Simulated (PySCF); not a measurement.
## From computed data to an observable: oscillator strength and radiative lifetime

Al(F)(Cl)2(OH2) (AlCl₂FH₂O), SMILES O.[F][Al]([Cl])[Cl] (of its parts, which are bonded in the computed structure), neutral, multiplicity 1.

Geometry: B3LYP-D3(BJ)/def2-SVP. The structure was generated by enumeration; whether it is a known compound was not checked.

TDA-CAM-B3LYP/def2-SVPD (PySCF) puts the first singlet state with f over 0.02 at 7.15 eV (vertical), with the transition dipole (-0.053, 0.085, -0.350) in atomic units.

Question: Find the oscillator strength, the wavelength and the radiative lifetime that this transition would have in vacuum if emission retraced absorption.

Answer: 
|μ|² = 0.1325 au, so |μ| = 0.93 D. ΔE = 7.15/27.211 = 0.2628 hartree. f = (2/3) ΔE |μ|² = 0.023 (the program prints 0.023).
λ = 1239.84/7.15 = 173 nm; ν = 57669 cm⁻¹.
Einstein's coefficient A = 0.6670 ν² f s⁻¹ (ν in cm⁻¹) = 5.1e7 s⁻¹, so τ = 1/A = 19 ns. This state is S1. The figure is the radiative limit of this one transition; relaxation, internal conversion, crossing to triplets and a medium change what is measured.
